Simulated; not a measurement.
Consider the formal exchange of groups at a C–Al bond: `[NH2][AlH][CH2][SiH3]` + propene → `C=CCC[SiH3]` + `[NH2][AlH2]`.

Program: an electronic-structure code. Geometries: PBE0-D4/def2-TZVP. ΔE: electronic, gas phase. CCSD(T)/CBS is the MP2 limit (def2-TZVPP, def2-QZVPP) plus CCSD(T) − MP2 in def2-TZVPP, frozen cores. This one scheme is used for every species. DFT in def2-TZVPP. Each species was taken in one conformer, which may not be the lowest.

`[NH2][AlH][CH2][SiH3]`:

Z-matrix (Å, degrees):
```
C
Al 1 1.952
Si 1 1.861 2 113.9
H 1 1.097 2 108.5 3 -120.4
H 1 1.095 2 109.6 3 123.2
N 2 1.767 1 118.2 3 47.6
H 2 1.585 1 124.0 3 -132.1
H 3 1.490 1 113.2 2 179.1
H 3 1.490 1 110.2 2 -60.5
H 3 1.490 1 110.6 2 58.3
H 6 1.007 2 125.1 1 -1.6
H 6 1.007 2 124.7 1 179.6
```

`C=CC`:

```xyz
9

C     0.207    1.364    0.123
C     0.451    0.124   -0.278
C    -0.385   -1.063    0.054
H    -0.652    1.600    0.743
H     0.856    2.188   -0.153
H     1.325   -0.063   -0.898
H    -0.764   -1.543   -0.854
H     0.200   -1.819    0.586
H    -1.239   -0.789    0.678
```

`C=CCC[SiH3]`:

Cartesian coordinates in Å:
```
C 1.949 -0.288 -1.115
C 1.204 -0.778 -0.134
C -0.249 -1.104 -0.241
C -1.109 -0.303 0.743
Si -1.015 1.563 0.517
H 2.999 -0.059 -0.972
H 1.532 -0.099 -2.099
H 1.660 -0.946 0.842
H -0.585 -0.919 -1.266
H -0.392 -2.175 -0.051
H -0.823 -0.538 1.774
H -2.158 -0.601 0.645
H -1.182 1.912 -0.922
H 0.278 2.121 0.991
H -2.110 2.213 1.289
```

`[NH2][AlH2]`:

```xyz
6

N     0.530    0.774   -0.021
Al   -0.468   -0.683    0.019
H     1.490    0.807   -0.324
H     0.220    1.691    0.256
H     0.190   -2.044   -0.456
H    -1.961   -0.545    0.526
```

```
                species  PBE0 energy (Eh)
`[NH2][AlH][CH2][SiH3]`        -629.33332
                 `C=CC`        -117.79841
          `C=CCC[SiH3]`        -447.65001
          `[NH2][AlH2]`        -299.45543
```

**Question.** Work out ΔE.

**Answer.** ΔE = (-447.65001) + (-299.45543) − (-629.33332) − (-117.79841) = 0.02629 Eh = +69.0 kJ/mol. CCSD(T)/CBS gives +65.0 kJ/mol.

Largest T1 diagnostic among the species: 0.011.

The D4 term adds −4.5 kJ/mol with B3LYP and −2.6 kJ/mol with PBE0; it sums over pairs of atoms, weighted by their polarisabilities, and B3LYP, whose exchange is more repulsive, gets the larger term.

B3LYP here is the variant with VWN-RPA as its local correlation; programs differ in this.

Wall times of runs on species here (6 to 15 atoms): PBE0-D4/def2-TZVPP single point (4 runs), 1.2 to 3.6 s each on 2 to 4 threads; PBE0-D4/def2-TZVP relaxation (4 runs), 10 s to 1.9 min each on 2 to 4 threads; MP2/def2-QZVPP single point (3 runs), 7.5 to 36 s each on 2 to 4 threads; PBE0-D4/def2-TZVP vibrational analysis (3 runs), 38 s to 2.4 min each on 2 to 4 threads; CCSD(T)/def2-TZVPP single point (4 runs), 8 s to 14 min each on 2 to 4 threads; CCSD(T)/def2-QZVPP single point, 77 s on 2 threads. They ran on Arm Neoverse V2 or virtual AMD Turin (where recorded). Some hosts were shared, and the program was a development build.
